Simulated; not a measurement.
Consider the hydrogenolysis of a B–S bond: `CCB(S)O[SiH3]` + H₂ → `CCBO[SiH3]` + H₂S.

Program: an electronic-structure code. Geometries: PBE0-D4/def2-TZVP. ΔE: electronic, gas phase. CCSD(T)/CBS is the MP2 limit (def2-TZVPP, def2-QZVPP) plus CCSD(T) − MP2 in def2-TZVPP, frozen cores. This one scheme is used for every species. DFT in def2-TZVPP. B3LYP here is the variant with VWN-RPA as its local correlation; programs differ in this. Each species was taken in one conformer, which may not be the lowest.

| level | ΔE (kJ/mol) |
| --- | --- |
| PBE0-D4 | 60.9 |
| B3LYP-D4 | 57.7 |
| ωB97X-V | 54.3 |
| PBE | 55.3 |
| MP2/def2-TZVPP | 64.8 |
| CCSD/def2-TZVPP | 48.5 |
| CCSD(T)/def2-TZVPP | 55.6 |
| HF/def2-QZVPP | 25.8 |

(1) What does CCSD(T)/CBS give? (Estimate.)

Largest T1 diagnostic among the species: 0.012.

Answers

(1) The calculation gave: +57.7 kJ/mol. The listed levels differ from it by 3.2, 0.0, -3.4, -2.4, 7.1, -9.2, -2.1, -31.9 kJ/mol.

The D4 term adds +15.7 kJ/mol with B3LYP and +8.7 kJ/mol with PBE0; it sums over pairs of atoms, weighted by their polarisabilities, and B3LYP, whose exchange is more repulsive, gets the larger term. In def2-TZVPP, CCSD(T) changes the Hartree–Fock value by +28.7 kJ/mol (the triples alone add +7.1 kJ/mol) and MP2 changes it by +37.9 kJ/mol. From PBE to PBE0 (25 % exact exchange), in def2-TZVPP and without D4, ΔE moves by −3.1 kJ/mol.

CCSD(T)/CBS has its own doubt, a few kJ/mol and more with outer-core shells, so smaller differences from it don't rank the levels.

Wall-clock times of runs on species here (2 to 15 atoms): PBE0-D4/def2-TZVPP single point (4 runs), 0.05 to 3.7 s each on 2 to 4 threads, plus one NVIDIA H100 GPU for one of the runs; MP2/def2-QZVPP single point (2 runs), 4 to 43 s each on 2 to 4 threads, plus one NVIDIA H100 GPU for one of the runs. The processor was AMD EPYC 7R13 (where recorded). Some hosts and some GPUs were shared, and the program was a development build.
